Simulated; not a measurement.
Wavefunction ladder for C2H9GaOSe (`[CH3][Ga-]([CH3])([OH])[SeH2+]`)

Z-matrix (Å, degrees):
```
C
Ga 1 1.966
H 1 1.091 2 110.3
H 1 1.093 2 110.2 3 119.0
H 1 1.092 2 111.9 3 -121.4
C 2 1.976 1 127.9 3 170.0
O 2 1.823 1 112.8 3 -29.2
Se 2 2.870 1 96.7 3 60.9
H 6 1.094 2 110.1 1 75.7
H 6 1.092 2 111.4 1 -43.5
H 6 1.092 2 111.6 1 -164.7
H 7 0.958 2 113.3 1 -164.0
H 8 1.470 2 105.5 1 94.6
H 8 1.466 2 91.5 1 -173.5
```

Charge 0, multiplicity 1. Correlated methods include outer-core shells of Ga, Se, which these sets cover unevenly. Scalar relativity is left out up to krypton. Geometry: relaxed with PBE0-D4/def2-TZVP. It is one conformer, not always the lowest. Frozen core, restricted reference.

| basis | HF (Eh) | MP2 corr. | CCSD corr. | (T) | CCSD(T) total |
| --- | --- | --- | --- | --- | --- |
| def2-SVP | -4478.30068 | -0.95586 | ? | ? | ? |
| def2-TZVPP | -4479.03328 | ? | – | – | – |
| def2-QZVPP | -4479.12851 | ? | – | – | – |

Question: Fill in the withheld values. (Best estimate.)

Answer: the program gave: def2-SVP CCSD corr.: -0.99509; def2-SVP (T): -0.02725; def2-SVP CCSD(T) total: -4479.32302; def2-TZVPP MP2 corr.: -1.13595; def2-QZVPP MP2 corr.: -1.73009.

Wall-clock times of runs on this molecule (14 atoms): PBE0-D4/def2-SVP single point, 2.6 s; PBE0-D4/def2-TZVPP single point, 6.5 s; PBE0-D4/def2-QZVPP single point, 24 s; CCSD(T)/def2-SVP single point, 37 s; PBE0-D4/def2-TZVP relaxation, 94 s; PBE0-D4/def2-TZVP vibrational analysis, 7 min. They ran on 4 threads of Arm Neoverse V2. The hosts were shared, and the program was a development build.
